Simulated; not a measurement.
An input meant for the cluster Au2O⁺ (charge 1, doublet).

```yaml
crystal:
  periodic: [false, false, false]
  atoms:
    - {symbol: Au, position_ang: [0.319896, -1.675066, 0.070815]}
    - {symbol: Au, position_ang: [-0.920695, 1.435267, -0.074412]}
    - {symbol: O, position_ang: [0.600809, 0.239810, 0.003597]}
basis:
  gaussian: {orbitals: def2-SVPD}
total_charge: 1
magnetization: {spin_polarized: true, initial_magnetization: 1}
hamiltonian: {xc: {name: HF}}
correlation: {method: mp2, frozen_orbitals: {Au: 9}}
scf: {omitted_lower_state_checks: [starts]}
```

```sh
$ dft run in.yaml --threads 4 --pin off --events-out ev --progress --plain --max-ram 3916MiB
```

Predict how the program answers.

The program refused the input. Frozen orbitals are typed for one element alone, and the program wants a count for each (the count typed has to fit that element's core, too).
```
Functional definition: HF
Error: "frozen_orbitals" has no count for O
```

Cost: the run behind this (3 atoms in its input) lasted 0.05 s of wall time on 4 threads of Intel Xeon 6975P-C. The host was shared, and the program was a development build.
